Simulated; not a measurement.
Values are calculated unless marked as measured or tabulated.
Species: Lr89+. Configuration: [Ne] 3s2 3p2.

Code: a radial shooting solver on a logarithmic mesh with Libxc functionals. Model: Dirac Kohn-Sham, LB94 model potential, spin-unpolarised, spherical densities, finite nucleus; open shells fill j = l - 1/2 first; Fermi nuclear charge, rms radius 5.95 fm (estimated from 0.836 A^(1/3) + 0.57 fm).

Energy parts (eV):
kinetic: 1020869.52
electron-nucleus: -1774819.32
Hartree: 48912.77
(The LB94 potential has no energy functional, so no total or exchange-correlation energy is given.)

Orbitals (lengths in bohr, moments of r in powers of bohr; r(max) is where P^2 peaks):
orbital,occ.,eigenvalue (eV),r(max),small-component weight
1s1/2,2,-163050.9,0.006488,1.67e-01
2s1/2,2,-39036.64,0.04023,4.10e-02
2p1/2,2,-38273.24,0.02748,4.12e-02
2p3/2,4,-31255.17,0.03786,3.33e-02
3s1/2,2,-15691.98,0.1107,1.61e-02
3p1/2,2,-15413.90,0.1009,1.61e-02
3p3/2,0,-13480.36,0.1190,1.39e-02

The highest occupied level is 3p1/2 at -15413.9 eV. For comparison, the ionisation energy in NIST's Atomic Spectra Database is 15300 eV (theoretical). In exact Kohn-Sham theory the highest level is minus the ionisation energy, but local and semilocal functionals leave it too shallow, through self-interaction and a potential that decays too fast; potentials with the right tail come closer. The electron density at the nucleus is 1.567e+07 e/bohr^3.

Beside tabulated values, note that spin-unpolarised runs miss the spin-polarisation part of the exchange energy of open shells.

Run time: the run behind this took 0.07 s of wall time on one thread (processor not recorded).
